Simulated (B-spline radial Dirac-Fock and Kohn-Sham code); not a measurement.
## Electron momentum distribution of Po⁶⁴⁺: Compton profiles

System: polonium as Po⁶⁴⁺, [Ar] 3d2.

Model: the impulse approximation on Dirac-Fock densities. Program: a radial finite-basis atomic code. pz is in atomic units of momentum; subshell profiles are per electron, for a selection of subshells; open shells are spread over both j values by their weights.

| pz | J total | J 1s1/2 | J 2p1/2 | J 3d5/2 |
| --- | --- | --- | --- | --- |
| 0 | 0.5734 | 0.00852 | 0.0146 | 0.0256 |
| 0.8 | 0.5718 | 0.00852 | 0.0146 | 0.0256 |
| 1 | 0.5709 | 0.00852 | 0.0146 | 0.0256 |
| 1.2 | 0.5698 | 0.00852 | 0.0146 | 0.0256 |
| 1.4 | 0.5684 | 0.00852 | 0.0146 | 0.0256 |
| 1.6 | 0.5669 | 0.00851 | 0.0146 | 0.0256 |
| 1.8 | 0.5652 | 0.00851 | 0.0146 | 0.0256 |
| 2 | 0.5633 | 0.00851 | 0.0146 | 0.0256 |
| 2.5 | 0.5577 | 0.00850 | 0.0146 | 0.0256 |
| 3 | 0.5508 | 0.00849 | 0.0146 | 0.0256 |
| 4 | 0.5334 | 0.00847 | 0.0146 | 0.0256 |
| 5 | 0.5115 | 0.00845 | 0.0146 | 0.0255 |
| 7 | 0.4568 | 0.00838 | 0.0145 | 0.0252 |
| 10 | 0.3616 | 0.00823 | 0.0143 | 0.0237 |
| 15 | 0.2276 | 0.00789 | 0.0133 | 0.0176 |
| 20 | 0.1511 | 0.00745 | 0.0117 | 0.0104 |
| 30 | 0.07907 | 0.00636 | 0.00756 | 0.00248 |
| 40 | 0.04318 | 0.00520 | 0.00420 | 0.000538 |
| 60 | 0.01520 | 0.00317 | 0.00116 | 3.46e-05 |
| 100 | 0.003428 | 0.00108 | 0.000127 | < 1e-6 |

J(0) = 0.5734. The 3p3/2 subshell gives the largest part, 27 %.

Mean momentum ⟨p⟩ by subshell (a.u.): 1s1/2 94.4, 2s1/2 34.0, 2p1/2 44.3, 2p3/2 37.5, 3s1/2 18.3, 3p1/2 21.6, 3p3/2 19.7, 3d3/2 23.5, 3d5/2 22.8.

Values without a named source are computed, but for edge energies of neutral atoms, which are taken from tables.
